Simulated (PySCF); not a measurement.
# Polonium: a sound run and one with changed settings

Sound run: Po+ [Xe] 4f14 5d10 6s2 6p3, Po(2+) [Xe] 4f14 5d10 6s2 6p2. All numbers are calculated (PySCF 2.14, a scalar-relativistic core potential, in cc-pVTZ-PP with ECP60MDF (5s4p3d1f, 39 functions)). The sound run starts from symmetry-adapted Hartree-Fock orbitals and uses a fine grid where one is needed.

Changed run: initial guess minao, at most 5 SCF cycles. This setting is unsound on purpose.

| species | method | sound run (hartree) | changed run (hartree) | converged |
| --- | --- | --- | --- | --- |
| Po+ | UHF | -236.45750 | -236.45750 | no |
| Po+ | r2SCAN | -237.59574 | -237.59574 | no |
| Po+ | TPSS | -237.40904 | -237.40904 | no |
| Po(2+) | UHF | -235.81531 | -235.81531 | no |
| Po(2+) | r2SCAN | -236.93171 | -236.93171 | no |
| Po(2+) | TPSS | -236.75421 | -236.75421 | no |

The SCF was stopped early; the energies are upper bounds that still move, and correlated levels were skipped or rest on poor orbitals.

Timing: 16 of the runs behind this (PySCF; 6 unconverged or failed) lasted 0.01 to 1.5 s of wall time each (median 0.8 s), on one thread of Arm Neoverse V1. The hosts were shared, so the times are rough. Work shared with other runs, such as the integrals, isn't counted.
